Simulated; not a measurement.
Consider the ligand exchange at a B–N bond: `BN(C=C)[SiH2]Cl` + `CCN` → `BNCC` + `C=CN[SiH2]Cl`.

Calculated with an electronic-structure code (gas phase, PBE0-D4/def2-TZVP geometries, no zero-point term in ΔE). CBS: MP2 limit from def2 TZ/QZ plus the TZ coupled-cluster correction, frozen cores. Functionals use def2-TZVPP. B3LYP here is the variant with VWN-RPA as its local correlation; programs differ in this. HSE06 is defined as in plane-wave codes. One conformer a species, not always the lowest.

```csv
level,ΔE (kJ/mol),difference from CCSD(T)/CBS
r2SCAN-D4,-37.0,-8.3
B3LYP-D4,-35.6,-6.9
r2SCANh-D4,-36.3,-7.6
r2SCAN0-D4,-35.2,-6.5
ωB97X-V,-33.5,-4.8
BLYP,-46.6,-17.9
r2SCAN,-38.2,-9.5
PBE0,-39.4,-10.7
r2SCANh,-37.5,-8.8
r2SCAN0,-36.6,-7.9
HSE06,-39.4,-10.7
BHLYP,-40.0,-11.3
MP2/def2-TZVPP,-28.3,0.4
CCSD/def2-TZVPP,-30.1,-1.4
HF/CBS(def2),-38.2,-9.5
MP2/CBS(def2),-28.4,0.3
CCSD(T)/CBS,-28.7,0
```

Problem. What do rigid-rotor, harmonic-oscillator terms from PBE0-D4/def2-TZVP frequencies (298.15 K, 1 bar) make of the CCSD(T)/CBS value? (An estimate is asked.)

Solution. Computed: ΔZPE = +0.4 kJ/mol, ΔH = -28.1 kJ/mol, ΔS = 12 J/(mol·K), ΔG = -31.6 kJ/mol.

Largest T1 diagnostic among the species: 0.012.

The D4 term adds +8.1 kJ/mol with B3LYP and +4.3 kJ/mol with PBE0; it sums over pairs of atoms, weighted by their polarisabilities, and B3LYP, whose exchange is more repulsive, gets the larger term. From BLYP to BHLYP (50 % exact exchange), in def2-TZVPP and without D4, ΔE moves by +6.5 kJ/mol. Leaving LDA and LC-ωPBE aside and taking each functional with its dispersion term where it has one, the values, not all of them listed here, spread over 4.9 kJ/mol, from CAM-B3LYP-D4 to ωB97M-V.

CCSD(T)/CBS has its own doubt, a few kJ/mol and more with outer-core shells, so smaller differences from it don't rank the levels.

Wall times of runs on species here (10 to 13 atoms): PBE0-D4/def2-TZVPP single point (4 runs), 1.2 to 3.6 s each; CAM-B3LYP-D4/def2-TZVPP single point (4 runs), 1.4 to 4.3 s each; r2SCAN0-D4/def2-TZVPP single point (4 runs), 1.7 to 6 s each; wB97X-V/def2-TZVPP single point (4 runs), 3.1 to 10 s each; PBE0-D4/def2-TZVP relaxation (4 runs), 7.5 to 47 s each; PBE0-D4/def2-TZVP vibrational analysis (4 runs), 47 s to 3.5 min each. They ran on 2 to 4 threads of Intel Xeon Platinum 8488C (where recorded). Some hosts were shared with other jobs. The program was a development build.
